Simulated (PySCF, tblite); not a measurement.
Isomers of C6H7F2N, one GFN2-xTB conformer each. Single-point energies are computed at PBE0/pcSseg-1 (PySCF, gas phase, no added dispersion term), electronic only.

Question: Rank them by PBE0/pcSseg-1 energy, lowest first (kcal/mol).
A. `[CH3:1]/[CH:2]=[C:3](/[F:4])[CH2:5][C@H:6]([F:7])[C:8]#[N:9]` with C2–C3–C5–C6 -105°, C3–C5–C6–F7 -178°
B. `[CH3:1]/[C:2]([CH2:3][C:4]#[N:5])=[C:6](\[F:7])[CH2:8][F:9]` with C1–C2–C3–C4 108°, C2–C6–C8–F9 -55°

Answer: B (0.0), A (0.8).

Neighbours under 2.5 kcal/mol apart (C/C(CC#N)=C(\F)CF and C/C=C(/F)C[C@H](F)C#N) can change places with a better method, another conformer or zero-point energy. GFN2-xTB itself gives, in the same order: 0.0, 5.7. Both levels put the same isomer lowest.

Which frontier levels, dipoles and rotational constants go with these structures?

```csv
SMILES,"HOMO (eV, PBE0/pcSseg-1)",LUMO (eV),dipole (D),"A, B, C (MHz)"
C/C(CC#N)=C(\F)CF,-7.63,-0.60,2.80,"1781, 1400, 981.2"
C/C=C(/F)C[C@H](F)C#N,-7.52,-0.40,2.59,"2015, 1203, 934.3"
```

What happens when harmonic zero-point energies from GFN2-xTB frequencies are added?

| SMILES | ZPE (kcal/mol) | electronic (kcal/mol) | with ZPE (kcal/mol) |
| --- | --- | --- | --- |
| C/C(CC#N)=C(\F)CF | 73.5 | 0.0 | 0.0 |
| C/C=C(/F)C[C@H](F)C#N | 73.3 | 0.8 | 0.6 |

The zero-point energies span 0.2 kcal/mol. The order is unchanged.

Wall times with 16 atoms in the input, where recorded: PBE0/pcSseg-1 NMR shielding in PySCF (2 runs), 45 to 63 s each. They ran on one thread of Arm Neoverse N1 (where recorded). Some hosts were shared, so the times are rough.
